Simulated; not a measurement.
Reaction (substitution at a C–B bond): `CBCCO` + `OCCO` → `OCCOCCO` + `BC`

Gas-phase electronic energies from the program, PBE0-D4/def2-TZVP geometries. CCSD(T)/CBS adds triple-zeta CCSD(T) − MP2 to the extrapolated MP2 energy (def2 sets, frozen cores). This one scheme is used for every species. Functionals use def2-TZVPP. Each species was taken in one conformer, which may not be the lowest.

| level | ΔE (kcal/mol) |
| --- | --- |
| r2SCAN-D4 | 18.9 |
| PBE0-D4 | 19.2 |
| ωB97M-V | 18.3 |
| r2SCAN | 19.0 |
| HF/def2-TZVPP | 13.6 |
| MP2/def2-TZVPP | 18.7 |
| SCS-MP2/def2-TZVPP | 17.0 |
| HF/CBS(def2) | 13.6 |

**Question.** What does CCSD(T)/CBS give? (Best estimate.)

**Answer.** Computed: +18.4 kcal/mol. The listed levels differ from it by 0.5, 0.8, -0.1, 0.6, -4.8, 0.3, -1.4, -4.8 kcal/mol.

Largest T1 diagnostic among the species: 0.010.

In def2-TZVPP, CCSD(T) changes the Hartree–Fock value by +4.0 kcal/mol (the triples alone add +0.3 kcal/mol) and MP2 changes it by +5.1 kcal/mol.

CCSD(T)/CBS has its own doubt, a few kJ/mol and more with outer-core shells, so smaller differences from it don't rank the levels.

Wall-clock times of runs on species here: PBE0-D4/def2-TZVP vibrational analysis (2 runs), 38 s to 3.1 min each. They ran on 2 to 4 threads of virtual AMD Turin (where recorded). Some shared hosts; development build.
